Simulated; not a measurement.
Program: an electronic-structure code.

The input (input.yaml):

```yaml
crystal:
  periodic: [false, false, false]
  atoms:
    - { symbol: Li, position_ang: [0.742922, 1.421607, -1.645087] }
    - { symbol: Si, position_ang: [-0.595741, -0.163911, -0.38009] }
    - { symbol: O, position_ang: [-1.624721, -0.191747, 0.95412] }
    - { symbol: S, position_ang: [1.562275, 0.525086, 0.365064] }
    - { symbol: H, position_ang: [-0.225514, -1.622922, -0.447043] }
    - { symbol: H, position_ang: [-2.138225, 0.620888, 1.028661] }
    - { symbol: H, position_ang: [2.279002, -0.589002, 0.124375] }
basis:
  gaussian: { orbitals: "6-31G*" }
hamiltonian:
  xc: pbe0
neb:
  order_check: false
  images: 7
  f_tol: 0.05
  max_iterations: 8
  initial_path: idpp
  final_atoms:
    - { symbol: Li, position_ang: [0.90842474, 1.35270512, -1.71680229] }
    - { symbol: Si, position_ang: [-0.61584504, -0.11908145, -0.55211273] }
    - { symbol: O, position_ang: [-1.77888036, 0.38453864, 0.55365766] }
    - { symbol: S, position_ang: [1.46910124, 0.5837852, 0.43525738] }
    - { symbol: H, position_ang: [-0.38976311, -1.58794662, -0.23640482] }
    - { symbol: H, position_ang: [-1.77601847, -0.09666246, 1.39128083] }
    - { symbol: H, position_ang: [2.18297899, -0.51733943, 0.12512396] }
  relax_end_points: true
```

Command:

```bash
$ dft run input.yaml --threads 1 --pin off --max-ram 2048MiB --backend cpu --events-out ev --progress --plain --runs-dir out
```

Question: What does the program answer?

Answer: The program refused the input.

```
Error: invalid value for `basis.gaussian`: such a run doesn't read neb.relax_end_points; remove what it names
```

The PBE0/6-31G* path search behind this (7 atoms in its input) lasted 0.02 s of wall time on one thread of Intel Xeon Platinum 8488C (Sapphire Rapids). The host was shared, and the program was a development build.
